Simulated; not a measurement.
H4SSi2, SMILES `[SiH3][Si]S` (charge 0, multiplicity 3).

Z-matrix (Å, degrees):
```
Si
H 1 1.4858
H 1 1.4875 2 109.70
H 1 1.4883 2 109.44 3 -119.55
Si 1 2.3365 2 106.80 4 -120.33
S 5 2.1282 1 117.22 2 -176.11
H 6 1.3467 5 97.57 1 -93.74
```
Charge 0, spin multiplicity 3.

Task: Give the CASSCF energy, the corrected energy and the weight of the reference for frozen-core fic-MRCISD+Q@CASSCF(2e,2o)/cc-pVTZ // PBE0-D3(BJ)/def2-TZVP.

Result: 
* **CASSCF energy**: -977.7289 Ha
* **corrected energy**: -978.1715 Ha
* **weight of the reference**: 0.855
